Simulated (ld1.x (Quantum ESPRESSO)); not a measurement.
**Ca (Z = 20): TM pseudisation with LDA (PZ), scalar-relativistic reference atom.**

| Quantity | Value |
| --- | --- |
| Element | calcium |
| Generator | ld1.x (Quantum ESPRESSO) 7.5 |
| Type | norm-conserving Troullier–Martins (Kleinman–Bylander form) |
| Functional | LDA (PZ) |
| Relativity | scalar-relativistic |
| Frozen core | [Ne] |
| Valence charge | 10 |
| Reference configuration | 3s2 3p6 3d0 4s2 4p0 |
| Partial waves | 3p (bound): rc 1.65 bohr; 3d (bound, empty): rc 3.30 bohr; 3s (bound): rc 1.20 bohr |
| Local potential | the s channel |
| Core correction | none |

Occupied shells without a wave of their own: 4s. They enter only through the test configuration that unscreens the potential.

Estimate the cutoffs (Ry, on a coarse ladder) from which the occupation-weighted sum of valence levels, in a spherical-Bessel basis at the reference potential, stays within 10 and 1 mRy of its value at 400 Ry.

90 Ry and 140 Ry.

Does the potential have ghost states?

No extra level below or beside the all-electron valence levels (p, d, s, f tested).

Which valence shell sets the plane-wave cutoff?

3s: its level needs 100 Ry to come within 1 mRy, against 50 Ry for 4s.

Tests: 3s2 3p6 3d0 4s1 4p0; 3s2 3p6 3d0 4s0 4p0; 3s2 3p6 3d0 4s1.5 4p0; 3s2 3p6 3d0 4s1 4p1; 3s2 3p6 3d1 4s1 4p0; 3s2 3p6 3d0.5 4s1.5 4p0; 3s2 3p6 3d0 4s0 4p2. Which has the largest error in its energy relative to the reference configuration, and how large is it?

3s2 3p6 3d0 4s0 4p0, with -136 meV (all-electron minus pseudo) on +18.41 eV.

The run behind this took 4.1 s of wall time on one thread (processor not recorded).
